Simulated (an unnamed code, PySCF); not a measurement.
Pulling on the B1–H2 bond in CH5BO (SMILES BOC) (multiplicity 1 held, fragments rigid). Energies count from the point at 1.192 Å.
Geometry at that point (charge 0, multiplicity 1):
```xyz
8

B     -0.29602     0.11288     1.27195
H     -1.18413     0.52666     1.95150
H      0.69681    -0.37887     1.73085
O     -0.44735     0.21798    -0.05665
C      0.53526    -0.23564    -0.98323
H      1.39623    -0.66493    -0.46633
H      0.08263    -0.98693    -1.63070
H      0.85578     0.60971    -1.59247
```

| level | energy at R = 3.816 Å (kcal/mol) | cost |
|---|---|---|
| R-HF/3-21G | 184.92 | - |
| R-HF/6-31G* | 183.01 | - |
| U-HF/6-31G* | 89.96 | - |
| R-HF/cc-pVTZ | 169.68 | - |
| R-PBE/cc-pVTZ | 127.43 | ×1 |
| R-B3LYP/6-31G* | 143.36 | - |
| U-B3LYP/6-31G* | 110.95 | - |
| U-B3LYP/cc-pVTZ | 109.20 | - |
| R-wB97X-V/cc-pVTZ | 157.63 | ×3 |
| U-wB97X-V/cc-pVTZ | 111.13 | - |
| R-MP2/cc-pVTZ | 145.53 | - |
| U-MP2/cc-pVTZ | 107.73 | - |
| U-SCS-MP2/cc-pVTZ | 110.76 | - |
| R-CCSD/cc-pVTZ | 119.40 | - |
| U-CCSD/cc-pVTZ | 109.85 | - |
| R-CCSD(T)/cc-pVTZ | 98.38 | ×20 |
| CASSCF(2,2)/cc-pVTZ | 97.40 | - |
| SC-NEVPT2 on CASSCF(2,2)/cc-pVTZ | 105.97 | - |
| FIC-NEVPT4(SD) on CASSCF(2,2)/cc-pVTZ | 109.09 | - |
| FIC-MRCISD+Q on CASSCF(2,2)/cc-pVTZ | 109.32 | - |

The rows run from 89.96 (U-HF/6-31G*) to 184.92 kcal/mol (R-HF/3-21G). In cc-pVTZ the value moves R-HF 169.68, R-MP2 145.53, R-CCSD 119.40, R-CCSD(T) 98.38, a shift of -71.30 from R-HF to R-CCSD(T). With the bond stretched this far, restricted coupled cluster fails: R-CCSD ends too high and the triples correction of R-CCSD(T) overshoots to too low a value (FIC-MRCISD+Q gives 109.32), so neither is the bond's true energy.

Restricted levels (R-, RO-) in cc, def2 and unpolarised 6-31G sets keep to the state of the molecule at rest. Unrestricted levels (U-) break spin symmetry where that is lower. Active spaces are followed from a long bond inwards. Curves can end on different states.

Frozen-core correlation. Rows in 3-21G, 6-31G* carry no dispersion term and start afresh at each structure (6-31G* with six Cartesian d functions).

Doubts at one or more of the structures used: a restricted determinant that unrestricted orbitals would lower (R-HF/3-21G, R-HF/6-31G*, R-HF/cc-pVTZ, R-PBE/cc-pVTZ, R-B3LYP/6-31G*, R-wB97X-V/cc-pVTZ, R-MP2/cc-pVTZ, R-CCSD/cc-pVTZ, R-CCSD(T)/cc-pVTZ); a spin-contaminated determinant (U-HF/6-31G*, U-B3LYP/6-31G*, U-B3LYP/cc-pVTZ, U-wB97X-V/cc-pVTZ, U-MP2/cc-pVTZ, U-SCS-MP2/cc-pVTZ, U-CCSD/cc-pVTZ); other coupled-cluster roots lie near (R-CCSD/cc-pVTZ, R-CCSD(T)/cc-pVTZ); T1 above 0.05 (R-CCSD/cc-pVTZ, R-CCSD(T)/cc-pVTZ).

Codes used: the unnamed code with Gaussian orbitals; PySCF for 3-21G rows, 6-31G* rows.

Costs are rough ratios of core time to R-PBE/cc-pVTZ (about 2.3 s over the structures, on one shared machine); a dash marks a level with no comparable run of its own.
